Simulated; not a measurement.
Species: the phosphorus ion P4+. Configuration: [Ne] 3s1.

All-electron calculation, non-relativistic Kohn-Sham, PBE, spin-polarised, spherical densities, point nucleus; open shells are filled with parallel spins first. Program: a radial shooting solver on a logarithmic mesh with Libxc functionals.

Energy parts (Ry):
total: -674.01424
kinetic: 673.26693
electron-nucleus: -1558.95272
Hartree: 254.82420
exchange-correlation: -43.15265

Orbitals (lengths in bohr, moments of r in powers of bohr; r(90%) holds 90 % of the orbital's charge):
orbital  occ.  eigenvalue (Ry)     <r>  r(90%)    <r^2>
1s up       1        -157.0194  0.1040   0.186  0.01454
1s down     1        -157.0025  0.1040   0.186  0.01454
2s up       1        -16.84999  0.5194   0.815   0.3211
2s down     1        -16.81982  0.5187   0.813   0.3202
2p up       3        -13.29565  0.4821   0.805   0.2909
2p down     3        -13.26643  0.4811   0.802   0.2894
3s up       1         -4.36594   1.597    2.35    2.904

The highest occupied level is 3s up at -59.402 eV. The spin density at the nucleus is 10.13 e/bohr^3 (1s 0.14, 2s -0.09, 3s 10.08), a Fermi contact field of 531 T. The density falls to 0.001 e/bohr^3 at r = 2.75 bohr. Summed over all electrons, <r^2> = 5.315 bohr^2, which gives a Langevin (diamagnetic) susceptibility term of -4.21 x 10^-6 cm^3/mol. Virial ratio -V/T = 2.00111. Spin moment in Bohr magnetons: 1. The electron density at the nucleus is 2189 e/bohr^3.

Cost: the run behind this took 0.17 s on one thread (processor not recorded).
